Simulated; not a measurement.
Energy profile

The step: CH₃ClGe ([CH3][Ge][Cl]) + HCl → GeCl₂ + CH₄; bonds formed: Ge1–Cl4, C2–H3; bonds broken: Ge1–C2, H3–Cl4 (atoms numbered as in the saddle structure below).

```
8
angstrom
Ge -0.3939 0.3389 -1.4269
C 0.8058 -0.1220 0.2874
H -0.5952 -0.7551 0.2334
Cl -1.8873 -1.3235 -0.1711
Cl -1.2698 2.1559 -0.5362
H 1.4387 -0.9932 0.1133
H 1.4070 0.7852 0.1601
H 0.4947 -0.0861 1.3400
```

Electronic energies by CCSD(T) at an estimated basis limit (MP2 extrapolated from triple and quadruple zeta, plus CCSD(T) − MP2 in triple zeta), on PBE0-D4/def2-TZVP structures; CH$_{4}$Cl$_{2}$Ge, closed shell; no counterpoise correction. Program: an electronic-structure code. Basis: def2-TZVPP and def2-QZVPP. Cores are frozen in the correlated methods. Filled d shells of the heavier atoms are correlated. The def2 sets are not built for correlating such inner shells, so the correlated values are less sure here. Extrapolation: Hartree–Fock as exp(−7.88 √X), correlation as X^−2.97.

Problem. Give the profile in eV, counted from the separated reactants. (To be estimated.)

Solution. Computed:
| point | eV |
| --- | --- |
| separated: CH$_{3}$ClGe (linked as [CH3][Ge][Cl]; Ge1, C2, Cl5, H6, H7, H8; singlet) + HCl (H3, Cl4; singlet) | 0.000 |
| start structure | -0.216 |
| saddle | 0.390 |
| end structure | -1.540 |
| separated: GeCl$_{2}$ (linked as [Cl][Ge][Cl]; Ge1, Cl4, Cl5; singlet) + CH$_{4}$ (C2, H3, H6, H7, H8; singlet) | -1.454 |

T1 diagnostic: at most 0.013. The restricted Hartree–Fock reference is unstable towards an unrestricted one at one or more of these structures.

For scale, one of the runs: CCSD(T)/def2-TZVPP, 219 basis functions, launched by `dft run in.yaml --threads 4 --pin off --events-out ev --progress --plain --max-ram 9574MiB`. Time: 120 s of wall clock on 4 CPU threads of an Intel Xeon; the host was shared. Peak host memory: 3.2 GiB.
